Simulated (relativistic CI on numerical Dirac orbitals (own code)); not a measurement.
## One change at a time: Fl¹⁰⁷⁺

Base calculation: Dirac-Coulomb-Breit CI, separate exchange-only KLI orbitals for each configuration, model QED, unscaled Slater integrals.

CI space (outside the closed core 1s2): 2s2 2p3, 2s 2p4, 2p5, 2s2 2p2 3s, 2s2 2p2 3p, 2s2 2p2 3d, 2p4 3s, 2s 2p3 3s, 2p4 3p, 2s2 2p2 4s, 2p4 3d, 2s 2p3 3p, 2s2 2p2 4p, 2s2 2p 3s2, 2s2 2p2 4d, 2s2 2p2 4f. Levels of other configurations are missing.

Variants: (1) QED terms removed. Shifts of the energy above 2s2 2p3 2P°_3/2, in eV, for the lowest level and the first level of each name with at least 55 % of one term (blank where a level changes its place among those of its configuration and J or its character, or is not in the variant):

```tsv
Level	Base	Δ(1)
2s2 2p3 2P°_3/2	0.0	0.0
2s2 2p3 4S°_3/2	12338.6	+13.5
2s2 2p3 2D°_5/2	12348.3	+13.5
2s2 2p3 2P°_1/2	12468.0	+13.6
2s 2p4 4P_5/2	12952.9	+84.5
2s 2p4 2S_1/2	13163.8	+84.7
2s 2p4 4P_3/2	25390.3	+98.3
2s 2p4 2D_5/2	25422.5	+98.3
2s 2p4 2D_3/2	25581.8	+98.5
2s 2p4 2P_1/2	25586.3	+98.5
2p5 2P°_3/2	26273.6	+168.7
2s2 2p2 3s 4P_3/2	31887.1	+8.9
2s2 2p2 3s 2D_5/2	31894.3	+8.8
2s2 2p2 3s 2P_1/2	31905.5	+8.8
```

At this charge energies of transitions that change n are usually good to better than 1 %, and those within a shell (Δn = 0) to a few per cent.

Ionisation energy from the two ground configurations alone: base 42166.5 eV; QED terms removed 42193.1 eV.

LS names give the leading component of a level, which can be under half, so a name can repeat, a term be missing and a line seem to break the LS rules.

Time and hardware: of two timed runs behind this, the shorter took 0.29 s of wall time and the longer 0.7 s, on one thread (processor not recorded).
